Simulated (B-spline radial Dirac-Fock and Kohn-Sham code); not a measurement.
**X-ray emission lines of Ra**

System: the Ra atom, 1s2 2s2 2p6 3s2 3p6 3d10 4s2 4p6 4d10 4f14 5s2 5p6 5d10 6s2 6p6 6d1 7s1 (an excited configuration).

These are calculated numbers from a radial atomic solver; the model is Dirac-Fock energy differences between relaxed states, corrected for Breit and QED terms. A line energy is the difference of two single-hole energies; the list is a selection of electric-dipole transitions between resolved j subshells. Electron correlation is not included.

```csv
line,energy (eV),wavelength (Å)
K-P3,103897.6,0.11933
K-P2,103891.7,0.11934
K-O3,103748.8,0.11950
K-O2,103709.8,0.11955
K-N3,103024.0,0.12035
K-N2,102844.7,0.12055
K-M3,100117.3,0.12384
K-M2,99418.9,0.12471
K-L3,88464.5,0.14015
K-L2,85425.0,0.14514
L1-P3,19227.3,0.64484
L1-P2,19221.4,0.64503
L1-O3,19078.4,0.64987
L1-O2,19039.5,0.65120
L2-Q1,18486.2,0.67069
L2-O4,18411.4,0.67341
L1-N3,18353.6,0.67553
L2-O1,18226.5,0.68024
L1-N2,18174.3,0.68219
L2-N4,17842.5,0.69488
```
